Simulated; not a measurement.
Exchange energies: the exact (Fock) value of the Kohn-Sham orbitals and density-functional approximations, as 100 (|E| - |E exact|)/|E exact|, negative where the magnitude is too small. Species: Os3+ [Xe] 4f14 5d5; Cu+ [Ar] 3d10; Au72+ [He] 2s2 2p3. All-electron calculation, non-relativistic Kohn-Sham, exchange-only PBE, spin-polarised, spherical densities, point nucleus. Program: a radial shooting solver on a logarithmic mesh with Libxc functionals. Every spin shell is full or empty, so the densities are truly spherical. Functionals are evaluated on that one density, not self-consistently.

| functional | Os3+ | Cu+ | Au72+ |
|---|---|---|---|
| exact (hartree) | -316.140 | -65.3992 | -99.0960 |
| LDA | -3.84 | -5.69 | -9.45 |
| PBE | -0.28 | -0.01 | -1.02 |
| revPBE | -0.19 | +0.22 | -0.32 |
| RPBE | -0.15 | +0.31 | -0.15 |
| PW91 | +0.11 | +0.43 | -0.63 |
| WC | -0.57 | -0.67 | -2.27 |
| B86b | +0.07 | +0.51 | -0.33 |
| r2SCAN | -0.12 | +0.28 | -0.23 |
| MS2 | -0.60 | +0.02 | -0.11 |
| MVS | +0.12 | +0.28 | -0.48 |

Run times: 3 timed runs behind this needed 0.09 to 0.31 s of wall time each, on one thread (processor not recorded).
